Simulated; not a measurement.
## Energy profile

The step: CH₆OSi ([CH3][O][SiH3]) + H₂S → CH₆OSSi ([CH3][O][SiH2][SH]) + H₂; bonds formed: Si1–S8, H2–H7; bonds broken: Si1–H2, H7–S8 (atoms numbered as in the saddle structure below).

Si1  (0.312, 0.642, 0.119)
H2  (1.385, 0.269, -1.133)
O3  (-0.753, -0.126, -0.889)
C4  (-1.873, -0.865, -0.467)
H5  (0.250, 2.103, -0.068)
H6  (-0.125, 0.075, 1.422)
H7  (2.021, 0.488, -0.437)
S8  (2.567, 0.956, 1.120)
H9  (-2.791, -0.312, -0.685)
H10  (-1.843, -1.073, 0.610)
H11  (-1.901, -1.815, -1.006)
H12  (2.751, -0.342, 1.414)
(Å)

Electronic energies by CCSD(T) at an estimated basis limit (MP2 extrapolated from triple and quadruple zeta, plus CCSD(T) − MP2 in triple zeta), on PBE0-D4/def2-TZVP structures; CH8OSSi, closed shell; no counterpoise correction. Basis: def2-TZVPP and def2-QZVPP; cores frozen in the correlated methods. Extrapolation: Hartree–Fock as exp(−7.88 √X), correlation as X^−2.97.

Task: Give the profile in eV, counted from the separated reactants. (To be estimated.)

Result: By the calculation:
```
                                                                                                                        point      eV
    separated: CH6OSi (linked as [CH3][O][SiH3]; Si1, H2, O3, C4, H5, H6, H9, H10, H11; singlet) + H2S (H7, S8, H12; singlet)   0.000
                                                                                                              start structure  -0.084
                                                                                                                       saddle   1.870
                                                                                                                end structure  -0.506
separated: CH6OSSi (linked as [CH3][O][SiH2][SH]; Si1, O3, C4, H5, H6, S8, H9, H10, H11, H12; singlet) + H2 (H2, H7; singlet)  -0.469
```

T1 diagnostic: at most 0.013.

For scale, one of the runs: CCSD(T)/def2-TZVPP, 258 basis functions (an equivalent command: `dft run in.yaml --threads 4`). Hardware: 4 CPU threads, shared host. Wall time 57 s; peak host memory 5.7 GiB.
